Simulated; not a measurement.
Series GeCl2X2: PBE0-D4/def2-TZVP single points on relaxed structures, gas phase. Binding counts from free atoms in the multiplicity of their measured ground term, without zero-point energy. The structures are stationary points that may keep the symmetry of their start. Remarks come from the PBE and PBE0 runs and from stability tests at other levels; not every state was tested. HOMO above LUMO (over both spins in singlets and doublets, within one spin in higher multiplets; at PBE or PBE0), or a gap under 0.15 eV within one spin, warns that the state may not be the lowest or that an electron is smeared out.

```json
{"species": "GeF2Cl2 (GeCl2F2)", "atoms": "5", "state": "singlet", "geometry": "PBE-D4/def2-SVP", "HOMO (eV)": "-10.15", "LUMO (eV)": "-2.36", "gap (eV)": "7.78", "vertical IE (eV)": "12.39", "vertical triplet (eV)": "5.93", "binding per atom (eV)": "3.40", "point group (within 0.1 Å)": "C2v", "remarks": "gap within one spin near zero at PBE or PBE0 (+1 doublet), gap within one spin near zero at PBE or PBE0 (triplet)"}
{"species": "Ge(OH)2Cl2 (GeCl2O2H2)", "atoms": "7", "state": "singlet", "geometry": "PBE0-D4/def2-SVP", "HOMO (eV)": "-9.36", "LUMO (eV)": "-1.21", "gap (eV)": "8.14", "vertical IE (eV)": "11.47", "vertical triplet (eV)": "6.34", "binding per atom (eV)": "3.49", "point group (within 0.1 Å)": "C2", "remarks": "gap within one spin near zero at PBE or PBE0 (+1 doublet), gap within one spin near zero at PBE or PBE0 (triplet)"}
{"species": "Ge(CF3)2Cl2 (GeC2Cl2F6)", "atoms": "11", "state": "singlet", "geometry": "r2SCAN-D4/def2-SVP", "HOMO (eV)": "-9.46", "LUMO (eV)": "-1.44", "gap (eV)": "8.02", "vertical IE (eV)": "11.30", "vertical triplet (eV)": "6.23", "binding per atom (eV)": "3.91", "point group (within 0.1 Å)": "–", "remarks": "–"}
{"species": "Ge(iPr)2Cl2 (C6H14Cl2Ge)", "atoms": "23", "state": "singlet", "geometry": "PBE-D4/def2-SVP", "HOMO (eV)": "-7.77", "LUMO (eV)": "-0.21", "gap (eV)": "7.56", "vertical IE (eV)": "9.37", "vertical triplet (eV)": "5.91", "binding per atom (eV)": "3.98", "point group (within 0.1 Å)": "C2", "remarks": "–"}
```

The gap (eV) runs from 7.56 (Ge(iPr)2Cl2) to 8.14 (Ge(OH)2Cl2). The vertical IE (eV) runs from 9.37 (Ge(iPr)2Cl2) to 12.39 (GeF2Cl2). The vertical triplet (eV) runs from 5.91 (Ge(iPr)2Cl2) to 6.34 (Ge(OH)2Cl2).

Wall time of the runs, where recorded: PBE0-D4/def2-SVP relaxation (7 atoms), 15 s; PBE-D4/def2-SVP relaxation (2 runs, 5 to 23 atoms), 6 to 27 s each; PBE0-D4/def2-TZVP single point (13 runs, 5 to 23 atoms), 3.2 to 65 s each; r2SCAN-D4/def2-SVP relaxation (11 atoms), 74 s. They ran on 4 threads of various Arm Neoverse processors. Launch command of the longest: `dft run in.yaml --threads 4 --pin off --events-out ev --progress --plain --max-ram 6963MiB`. Each time covers all that its run computed. The hosts were shared, and the program was a development build.
